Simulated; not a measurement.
Calculated with an electronic-structure code (gas phase, PBE0-D4/def2-TZVP geometries, no zero-point term in ΔE). CCSD(T)/CBS adds triple-zeta CCSD(T) − MP2 to the extrapolated MP2 energy (def2 sets, frozen cores). This one scheme is used for every species. DFT in def2-TZVPP. HSE06 is defined as in plane-wave codes. Elements past krypton have def2 core potentials. For I outer-core shells are correlated without core-valence functions, which leaves a few kJ/mol of doubt a bond. Each species was taken in one conformer, which may not be the lowest.

Consider the substitution at a C–B bond: `NBC(F)F` + HI → `FC(F)I` + `BN`.

(1) Is it downhill or uphill in electronic energy at CCSD(T)/CBS, and by how much? (An estimate is asked.)

(2) What do these levels give: r2SCAN-D4, B97M-V, HSE06-D4, B2PLYP, BLYP, PBE0, CAM-B3LYP, LC-ωPBE, CCSD(T)/def2-TZVPP, HF/CBS(def2), MP2/CBS(def2), CCSD/CBS(def2)? (Best estimate.)

Largest T1 diagnostic among the species: 0.013.

## Answers

(1) The calculation gave: Uphill: ΔE = +52.7 kJ/mol.

(2) The calculation gave: r2SCAN-D4 48.3, B97M-V 52.2, HSE06-D4 51.6, B2PLYP 52.4, BLYP 44.7, PBE0 52.2, CAM-B3LYP 59.3, LC-ωPBE 61.9, CCSD(T)/def2-TZVPP 56.6, HF/CBS(def2) 63.6, MP2/CBS(def2) 47.1, CCSD/CBS(def2) 56.6 kJ/mol.

From BLYP to BHLYP (50 % exact exchange), in def2-TZVPP and without D4, ΔE moves by +15.2 kJ/mol. Leaving LDA and LC-ωPBE aside and taking each functional with its dispersion term where it has one, the values, not all of them listed here, spread over 16.2 kJ/mol, from revPBE-D4 to CAM-B3LYP-D4. LDA lies +7.8 kJ/mol from PBE without D4.

Wall times of runs on species here (2 to 9 atoms): revPBE-D4/def2-TZVPP single point (4 runs), 0.3 to 3 s each; CAM-B3LYP-D4/def2-TZVPP single point (4 runs), 0.45 to 4.3 s each; B97M-V/def2-TZVPP single point (4 runs), 0.9 to 14 s each; PBE0-D4/def2-TZVP vibrational analysis (4 runs), 3.6 s to 2.5 min each. They ran on 2 threads of Arm Neoverse V1 (where recorded). Some hosts were shared, so the times are rough. The program was a development build.
